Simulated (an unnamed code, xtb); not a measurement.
Species: sum formula GaBrF2, net charge 0, singlet state. SMILES: [F][Ga]([F])[Br]

Atoms: F1, Ga2, F3, Br4. Bonds: F1-Ga2, Ga2-F3, Ga2-Br4.

Optimised bond lengths (Å) and angles (degrees) at several levels: GFN-FF with xtb; GFN1-xTB with xtb; GFN2-xTB with xtb; HF/def2-TZVP with the unnamed code; PBE/def2-TZVP with the unnamed code; PBE0/def2-TZVP with the unnamed code; MP2/def2-TZVP with the unnamed code (frozen core, with the 3d shells of Ga and Br also left uncorrelated).

```csv
coordinate,GFN-FF,GFN1-xTB,GFN2-xTB,HF/def2-TZVP,PBE/def2-TZVP,PBE0/def2-TZVP,MP2/def2-TZVP
F1-Ga2,1.752,1.679,1.741,1.713,1.753,1.731,1.743
Ga2-F3,1.752,1.679,1.742,1.713,1.753,1.731,1.743
Ga2-Br4,2.335,2.288,2.252,2.250,2.257,2.237,2.258
F1-Ga2-F3,126.1,116.6,115.8,116.0,115.9,115.8,116.6
F1-Ga2-Br4,116.9,121.7,122.1,122.0,122.1,122.1,121.7
```
